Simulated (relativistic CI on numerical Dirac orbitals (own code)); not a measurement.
**Th85+: sensitivity of the levels to the model**

Base calculation: Dirac-Coulomb-Breit CI, orbitals from a KLI potential per configuration, model QED, unscaled Slater integrals.

CI space (outside the closed core 1s2): 2s2 2p, 2s 2p2, 2p3, 2s2 3s, 2p2 3s, 2s2 3p, 2p2 3p, 2s2 3d, 2p2 3d, 2s 2p 3s, 2s 2p 3p, 2s 2p 3d, 2s2 4s, 2s2 4p, 2s2 4d, 2s2 4f. Levels of other configurations are missing.

The lowest level and the first level of each name with at least 55 % of one term (blank where a level has no safe partner in the second run):

```csv
Level,Base (eV),Shift (eV)
2s2 2p 2P°_1/2,0.0,0.0
2s2 2p 2P°_3/2,3673.3,-0.3
2s 2p2 4P_3/2,3951.2,-0.6
2s 2p2 2D_5/2,3994.6,-0.3
2s 2p2 2P_1/2,4096.4,0.0
2s 2p2 2D_3/2,4096.6,+0.1
2s 2p2 4P_5/2,7643.2,-0.6
2s 2p2 2S_1/2,7788.8,-0.6
2s 2p2 2P_3/2,7789.4,-0.1
2p3 4S°_3/2,8101.5,-0.5
2p3 2D°_5/2,8122.8,-0.3
2p3 2P°_1/2,8202.6,-0.3
2s2 3s 2S_1/2,17064.1,
2s2 3p 2P°_1/2,17188.7,
```

At this charge energies of transitions that change n are usually good to better than 1 %, and those within a shell (Δn = 0) to a few per cent.

Q: One thing was changed in a second run, which moved the levels as shown. Which?
A. non-relativistic limit
B. Breit term removed
C. QED terms removed
D. only the first 3 configurations

A: D. Only the first 3 configurations. With fewer configurations the levels that remain lose their mixing partners.

LS names give the leading component of a level, which can be under half, so a name can repeat, a term be missing and a line seem to break the LS rules.

Time and hardware: of two timed runs behind this, the shorter needed 0.07 s of wall time and the longer 0.64 s, on one thread (processor not recorded).
